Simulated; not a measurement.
Reactions of CH3AlCl2O, SMILES `C[O][Al]([Cl])[Cl]`.

Gas-phase electronic energies from the program, PBE0-D4/def2-TZVP geometries. CCSD(T)/CBS adds triple-zeta CCSD(T) − MP2 to the extrapolated MP2 energy (def2 sets, frozen cores). This one scheme is used for every species, atoms too. DFT in def2-TZVPP. No spin–orbit coupling; open shells (•) take unrestricted orbitals. Spin–orbit coupling would lower the free atoms: a little for Al, C, Cl, O. Bonds to Se are less sure, by a few kJ/mol each and by 10 to 20 or more in all where they break to atoms, as the def2 sets lack core-valence functions. Scalar relativity is left out up to krypton. One conformer a species, not always the lowest.

| reaction | HF/CBS(def2) (eV) | PBE0-D4 (eV) | CCSD(T)/CBS(def2) (eV) |
| --- | --- | --- | --- |
| `C[O][Al]([Cl])[Cl]` + H₂ → `C[O][AlH][Cl]` + HCl | 1.31 | 1.36 | 1.40 |
| `C[O][Al]([Cl])[Cl]` + `CCO` → `CC[O][Al]([Cl])[Cl]` + CH₃OH | -0.01 | -0.02 | -0.02 |
| `C[O][Al]([Cl])[Cl]` + NH₃ → `[NH2][Al]([Cl])[Cl]` + CH₃OH | 0.41 | 0.36 | 0.39 |
| `C[O][Al]([Cl])[Cl]` → `C[O][Al][Cl]`• + Cl• | 4.00 | 5.02 | 5.20 |
| `C[O][Al]([Cl])[Cl]` + `C[SeH]` → `C[Se][Al]([Cl])[Cl]` + CH₃OH | 0.32 | 0.07 | 0.13 |
| `C[O][Al]([Cl])[Cl]` + H₂O → `C[O][Al]([OH])[Cl]` + HCl | 0.27 | 0.30 | 0.28 |
| `C[O][Al]([Cl])[Cl]` → `[Cl][AlH][Cl]` + `C=O` | 2.24 | 2.51 | 2.46 |
| `C[O][Al]([Cl])[Cl]` → Al• + C• + 2 Cl• + 3 H• + O• | 23.04 | 30.67 | 30.89 |
| `C[O][Al]([Cl])[Cl]` + CH₃OH → `C[O][Al]([Cl])[O]C` + HCl | 0.30 | 0.33 | 0.29 |
| `C[O][Al]([Cl])[Cl]` + H–F → `C[O][Al]([F])[Cl]` + HCl | -0.27 | -0.14 | -0.19 |

Largest T1 diagnostic: 0.018, for Al•.

Wall-clock times of runs on species here (2 to 12 atoms): PBE0-D4/def2-TZVPP single point (19 runs), 0.05 to 4.6 s each on 2 to 4 threads, plus one NVIDIA H100 GPU for one of the runs; PBE0-D4/def2-TZVP vibrational analysis (18 runs), 0.15 s to 3.1 min each on 2 to 4 threads. They ran on various AMD EPYC, Arm Neoverse and Intel Xeon processors (where recorded). Some hosts and some GPUs were shared, so the times are rough. The program was a development build.
